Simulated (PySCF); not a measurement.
Quadrupole couplings in `[O+]#[C-]->[Os+2]12345(<-[C-]#[O+])(<-[CH]#[CH]->1)<-[cH]1[cH]->2[cH]->3[cH-]->4[cH]->51`, [C9H7O2Os]+

Geometry:
```
atom   x (Å)   y (Å)   z (Å)
 Os1   0.077   0.224  -0.426
  C2   0.322  -1.187   1.359
  C3  -0.989  -0.608   1.420
  C4  -0.841   0.797   1.563
  C5   0.560   1.106   1.563
  C6   1.271  -0.136   1.463
  H7   0.548  -2.249   1.264
  H8  -1.930  -1.155   1.378
  H9  -1.655   1.517   1.655
 H10   1.002   2.091   1.705
 H11   2.355  -0.253   1.465
 C12   1.630   0.573  -1.482
 O13   2.583   0.776  -2.068
 C14  -0.762   1.664  -1.358
 O15  -1.278   2.542  -1.864
 C16  -0.095  -1.536  -1.773
 C17  -1.235  -1.023  -1.716
 H18   0.661  -2.241  -2.101
 H19  -2.285  -0.908  -1.961
```

Total charge +1.

Calculated values (PySCF 2.14.0): field gradients with picture change, PBE0/pcSseg-1 (x2c-TZVPall-2c with s functions decontracted on Os), two-component X2C with spin–orbit coupling (screened-nuclear two-electron part), isolated molecule, finite nuclei, structure from PBE0-D3(BJ)/def2-SVP.

Quadrupole moments (barn): 17O -0.02558.

**Question.** Give Vzz, the asymmetry η and eQq/h.

**Answer.** 
| nucleus | atoms | Vzz (au) | η | eQq/h (MHz) |
| --- | --- | --- | --- | --- |
| 17O | O13/O15 | -0.223 | 0.49 | 1.34 |

**Question.** What do the heavy atoms' gradients become without picture change?

**Answer.** 
```json
{"atoms": "Os1", "with picture change": "2.436", "without": "2.288"}
```

Vzz in au. Without picture change the untransformed operator acts on decoupled orbitals, whose amplitude near the nucleus is too large, though p and d parts of opposite sign can make the total fall.

Time and hardware: the PySCF run behind this (19 atoms in its input) took 37 min of wall time on one thread of Arm Neoverse N1, with a peak memory of 2.9 GiB. The host was shared with other jobs.
